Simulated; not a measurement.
CH3BF2Se (`C[Se]B(F)F`), 8 atoms. Charge 0, multiplicity 1. Correlated methods include outer-core shells of Se, which these sets cover unevenly. Scalar relativity is left out up to krypton. All runs use 4 threads of an Arm Neoverse V1 on a shared host. Correlated methods freeze the cores.

Problem. Give the basis size and wall time and peak host memory of each of these runs. RKS BHLYP-D4/def2-TZVPP energy; RKS ωB97M-V/def2-SVP energy; RKS revPBE-D4/def2-TZVPP energy; RKS PBE0-D4/def2-TZVP frequencies; RHF-MP2/def2-QZVPP energy; RKS PBE-D4/def2-TZVPP energy and forces; RKS PBE0-D4/def2-SVP energy; RHF-CCSD(T)/def2-SVP energy; RKS PBE0-D4/def2-TZVP relaxation (7 steps); direct RPA on PBE orbitals/def2-TZVPP energy; RKS PBE0-D4/def2-QZVPP energy; RHF-CCSD(T)/def2-TZVPP energy. (Best estimate.)

Solution. The calculation gave: Other jobs shared the machine, so times are rough.

```tsv
level	job	functions	wall time	peak host memory (GiB)
RKS PBE0-D4/def2-SVP	energy	103	1.1 s	0.21
RKS revPBE-D4/def2-TZVPP	energy	214	1.6 s	0.26
RKS PBE-D4/def2-TZVPP	energy and forces	214	2 s	0.26
RKS BHLYP-D4/def2-TZVPP	energy	214	2.5 s	0.55
RKS ωB97M-V/def2-SVP	energy	103	4.2 s	0.31
direct RPA on PBE orbitals/def2-TZVPP	energy	214	4.2 s	0.46
RKS PBE0-D4/def2-QZVPP	energy	407	6.5 s	1.4
RHF-CCSD(T)/def2-SVP	energy	103	6.5 s	0.48
RHF-MP2/def2-QZVPP	energy	407	17 s	2
RKS PBE0-D4/def2-TZVP	relaxation (7 steps)	190	24 s	0.48
RKS PBE0-D4/def2-TZVP	frequencies	190	110 s	0.48
RHF-CCSD(T)/def2-TZVPP	energy	214	2.2 min	3.4
```
